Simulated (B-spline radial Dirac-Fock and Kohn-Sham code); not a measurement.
**Elastic and transport cross sections of lawrencium for electrons**

These are calculated numbers from a radial atomic solver; the model is relativistic (Dirac) partial waves in the static field of the Dirac-Fock atom with Furness-McCarthy exchange, without polarisation or absorption potentials. σ_tr1 and σ_tr2 weight the cross section with 1 − P₁ and 1 − P₂ of cos θ; "backward" is the share scattered beyond 90°.

```tsv
energy (eV)	σ (a₀²)	σ_tr1 (a₀²)	σ_tr2 (a₀²)	σ/σ_tr1	backward (%)
833	14.4	3.10	3.59	4.66	10
1000	13.3	2.78	3.02	4.80	9.6
1340	11.6	2.25	2.26	5.17	8.2
1380	?	?	?	?	?
1450	11.2	2.10	2.09	5.32	7.9
1500	11.0	2.04	2.02	5.38	7.7
1880	9.84	1.66	1.63	5.93	7.0
2000	9.54	1.56	1.54	6.11	6.8
2060	9.40	1.52	1.49	6.20	6.7
2070	9.38	1.51	1.49	6.21	6.7
2970	7.84	1.03	1.07	7.63	5.6
```

Problem. Fill in the row for 1.38 keV.

Solution. σ = 11.5 a₀², σ_tr1 = 2.19 a₀², σ_tr2 = 2.20 a₀², σ/σ_tr1 = 5.22, backward 8.0 %. The ratio σ/σ_tr1 is roughly the number of elastic collisions that randomise the direction.
